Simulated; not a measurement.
Relaxation of CH6SSiTe (10 atoms, charge 0, multiplicity 1), to a largest force component of 0.02 eV/Å in at most 50 steps.

Level of theory: RKS PBE/def2-SVP.

```xyz
10
Properties=species:S:1:pos:R:3:forces:R:3
C -1.137 1.062 -0.668 -1.65 2.37 -0.49
Te -1.574 -0.980 -0.362 -0.20 -0.65 -0.02
Si 0.540 -1.229 0.864 0.04 -0.53 0.89
S 2.301 -0.957 -0.469 -0.15 0.27 -0.39
H -0.304 1.219 -1.362 0.38 -0.12 -0.08
H -0.987 1.619 0.291 0.17 -0.40 -0.28
H -2.044 1.577 -1.153 0.74 -0.53 0.38
H 2.939 -2.179 -0.524 0.83 -0.65 -0.15
H 0.649 -0.210 1.992 0.17 0.21 -0.43
H 1.966 0.408 -0.587 -0.34 0.01 0.55
```

Where does it end, and by what steps?

It converged. The force dipped under the threshold on the way, but the program's further checks kept it going. After 17 steps the energy has fallen by 2.988 eV; H10 moved furthest, 1.01 Å. Parted: Si3–S4 (2.23 → 2.75 Å).

```csv
step,energy less start (eV),largest force component (eV/Å),accepted
0,0.0000,2.375,yes
1,-0.4985,1.033,yes
2,-1.0274,1.712,yes
3,-1.5809,1.338,yes
4,-2.1423,1.699,yes
5,-2.5543,1.708,yes
6,-2.7659,1.279,yes
7,-2.7796,0.807,yes
8,-2.8993,0.484,yes
9,-2.9244,0.188,yes
10,-2.9592,0.171,yes
11,-2.9603,0.856,yes
12,-2.9770,0.354,yes
13,-2.9794,0.128,yes
14,-2.9859,0.061,yes
15,-2.9871,0.021,yes
16,-2.9873,0.019,yes
17,-2.9875,0.018,yes
```

```xyz
10
Properties=species:S:1:pos:R:3
C -1.398 1.283 -0.682
Te -1.607 -0.895 -0.477
Si 0.291 -1.532 1.070
S 2.368 -1.349 -0.722
H -0.733 1.512 -1.535
H -0.977 1.681 0.259
H -2.404 1.706 -0.861
H 3.339 -1.925 0.046
H 0.636 -0.053 1.374
H 2.833 -0.097 -0.448
```

The run took 33 s on 2 threads of Intel(R) Xeon(R) 6975P-C (Granite Rapids) (shared host), peak memory 0.18 GiB.
